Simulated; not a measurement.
Two structures of C2H7AlO2, singlet, reached by relaxing down either side of one saddle point (PBE0-D4/def2-TZVP). Energies are electronic, without zero-point energy. Basis: def2-TZVPP and def2-QZVPP; cores frozen in the correlated methods. Extrapolation: Hartree–Fock as exp(−7.88 √X), correlation as X^−2.97. First:

Al1  (-0.722, -0.869, -1.096)
O2  (0.291, -1.647, -0.005)
C3  (1.090, -1.365, 1.101)
O4  (-1.007, 0.786, -1.080)
C5  (-0.619, 1.931, -0.386)
H6  (0.236, 1.755, 0.278)
H7  (-1.440, -1.733, -2.185)
H8  (2.151, -1.427, 0.834)
H9  (0.904, -0.365, 1.514)
H10  (0.902, -2.096, 1.894)
H11  (-0.338, 2.720, -1.093)
H12  (-1.447, 2.309, 0.223)
(Å)

Second:

```json
{"atom": "Al1", "x (Å)": "-0.8088", "y (Å)": "-0.0195", "z (Å)": "-0.8547"}
{"atom": "O2", "x (Å)": "0.7722", "y (Å)": "-0.2765", "z (Å)": "0.2609"}
{"atom": "C3", "x (Å)": "1.0924", "y (Å)": "-1.4565", "z (Å)": "1.0051"}
{"atom": "O4", "x (Å)": "-1.2809", "y (Å)": "1.3110", "z (Å)": "0.1872"}
{"atom": "C5", "x (Å)": "-0.8471", "y (Å)": "1.8507", "z (Å)": "-1.1228"}
{"atom": "H6", "x (Å)": "0.4999", "y (Å)": "0.4647", "z (Å)": "0.8412"}
{"atom": "H7", "x (Å)": "-1.3268", "y (Å)": "-1.4764", "z (Å)": "-1.1736"}
{"atom": "H8", "x (Å)": "1.9992", "y (Å)": "-1.2822", "z (Å)": "1.5841"}
{"atom": "H9", "x (Å)": "0.2692", "y (Å)": "-1.7383", "z (Å)": "1.6645"}
{"atom": "H10", "x (Å)": "1.2667", "y (Å)": "-2.2508", "z (Å)": "0.2829"}
{"atom": "H11", "x (Å)": "-1.6588", "y (Å)": "2.3676", "z (Å)": "-1.6382"}
{"atom": "H12", "x (Å)": "0.0229", "y (Å)": "2.5063", "z (Å)": "-1.0365"}
```

Which bonds change from the first to the second?

C₂H₇AlO₂ ([CH3][O][AlH][O][CH3]) → CH₃AlO ([CH2]1[O][AlH]1) + CH₄O ([CH3][OH]) (still joined by a long Al–O bond); bonds formed: Al1–C5, O2–H6; bonds broken: C5–H6; bonds weakened to dative contacts: Al1–O2.

Give the saddle point's structure and its height above each. (An estimate is asked for; the value comes from the calculation.)

By the calculation: 68.94 kcal/mol above the first and 10.95 kcal/mol above the second (CCSD(T) at an estimated basis limit (MP2 extrapolated from triple and quadruple zeta, plus CCSD(T) − MP2 in triple zeta)).
| atom | x (Å) | y (Å) | z (Å) |
| --- | --- | --- | --- |
| Al1 | -0.7958 | -0.3552 | -1.1129 |
| O2 | 0.8096 | -0.6116 | -0.1890 |
| C3 | 0.9616 | -1.0891 | 1.1452 |
| O4 | -1.7686 | 0.6990 | -0.1741 |
| C5 | -0.6270 | 1.5445 | -0.5627 |
| H6 | 0.6365 | 0.4918 | -0.3132 |
| H7 | -1.1066 | -1.3868 | -2.2509 |
| H8 | 1.9785 | -0.8882 | 1.4843 |
| H9 | 0.2454 | -0.6057 | 1.8147 |
| H10 | 0.7917 | -2.1669 | 1.1514 |
| H11 | -0.9075 | 2.2989 | -1.3032 |
| H12 | -0.2179 | 2.0692 | 0.3103 |

T1 diagnostic: at most 0.015.

Labels in which every atom is bracketed show which atoms are joined, not bond orders.

For scale, one of the runs: CCSD(T)/def2-TZVPP, 264 basis functions, launched by `dft run in.yaml --threads 8 --pin off --events-out ev --progress --plain --max-ram 19148MiB`. The run took 78 s on 8 CPU threads of an Arm Neoverse V2 (shared host), with 6.6 GiB of host memory at its peak.
